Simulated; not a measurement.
Tb XXV, configuration [Kr] 4d5. Method: scalar-relativistic Kohn-Sham, LDA (Slater exchange, Perdew-Zunger correlation), spin-polarised, spherical densities, finite nucleus; open shells are filled with parallel spins first (spin-orbit coupling, left out, can overturn this in heavy ions); Fermi nuclear charge, rms radius 5.06 fm; computed with a radial shooting solver on a logarithmic mesh with Libxc functionals.

Normalised radial functions P(r) = r R(r), r in bohr:

r         3d down    4s up    4p up
0.001257   0.0000   0.1432   0.0045
0.001816   0.0001   0.1901   0.0085
0.002624   0.0003   0.2475   0.0159
0.003791   0.0008   0.3130   0.0297
0.005477   0.0021   0.3786   0.0548
0.007914   0.0057   0.4262   0.0995
0.01143    0.0153   0.4231   0.1753
0.01652    0.0400   0.3230   0.2937
0.02387    0.1007   0.0826   0.4546
0.03449    0.2387  -0.2853   0.6182
0.04983    0.5197  -0.6277   0.6685
0.072      1.0043  -0.6210   0.4196
0.104      1.6457  -0.0068  -0.2169
0.1503     2.1564   0.8478  -0.8894
0.2172     2.0926   0.8315  -0.7704
0.3138     1.3556  -0.5113   0.4566
0.4533     0.5055  -1.6539   1.5696
0.6498     0.0922  -1.2439   1.3004
0.9388     0.0056  -0.3388   0.4124
1.356      0.0001  -0.0268   0.0407

3d down: eigenvalue -1964.8 eV, 0 radial nodes, <r> = 0.215 bohr, 90 % of the charge inside 0.334 bohr. 4s up: eigenvalue -1050.1 eV, 3 radial nodes at r = 0.0262, 0.104, 0.279 bohr, <r> = 0.507 bohr, 90 % of the charge inside 0.719 bohr. 4p up: eigenvalue -945.39 eV, 2 radial nodes at r = 0.0934, 0.280 bohr, <r> = 0.524 bohr, 90 % of the charge inside 0.751 bohr.

Run time: the run behind this took 0.13 s of wall time on one thread (processor not recorded).
